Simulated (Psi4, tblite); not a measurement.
Intermolecular potential of C2H4 ··· CHF3 (SMILES C=C and FC(F)F), singlet. Monomers: optimised at B3LYP-D3(BJ) (def2-TZVP), held rigid. Orientation: a higher rigid-body minimum at GFN2-xTB. Only R, the distance of the centres of mass, is varied, so the lowest point isn't the relaxed dimer.

Geometry at R = 3.23 Å (first 6 atoms: monomer A):
```
11

C     -0.6614     0.0331    -0.0043
C      0.6615    -0.0331     0.0043
H     -1.1847     0.9813     0.0218
H     -1.2763    -0.8582    -0.0378
H      1.1847    -0.9813    -0.0218
H      1.2763     0.8582     0.0378
F      1.1151    -1.1177     3.0359
C     -0.1057    -0.8217     3.5028
F     -1.0055    -1.5660     2.8452
F     -0.3556     0.4701     3.2487
H     -0.1610    -1.0168     4.5739
``` The table gives interaction energies.

```
R / Å      A      B      C
-----  -----  -----  -----
2.60   57.93   9.39  34.11
2.86   26.56  -2.87  10.51
3.02   16.52  -5.16   3.74
3.23    8.94  -5.75  -0.62
3.40    5.52  -5.40  -2.10
3.65    2.81  -4.51  -2.66
3.97    1.33  -3.32  -2.27
4.21    0.87  -2.56  -1.78
4.71    0.51  -1.42  -0.90
5.45    0.36  -0.55  -0.22
6.39    0.25  -0.14   0.01
7.73    0.15   0.02   0.05
```

Energies in kJ/mol.

Which curve belongs to which method? The methods are GFN2-xTB in tblite; HF/aug-cc-pVDZ, counterpoise-corrected (Psi4); PBE-D3(BJ)/def2-TZVP, counterpoise-corrected in Psi4 1.11.

A is HF/aug-cc-pVDZ; B is GFN2-xTB; C is PBE-D3(BJ)/def2-TZVP.
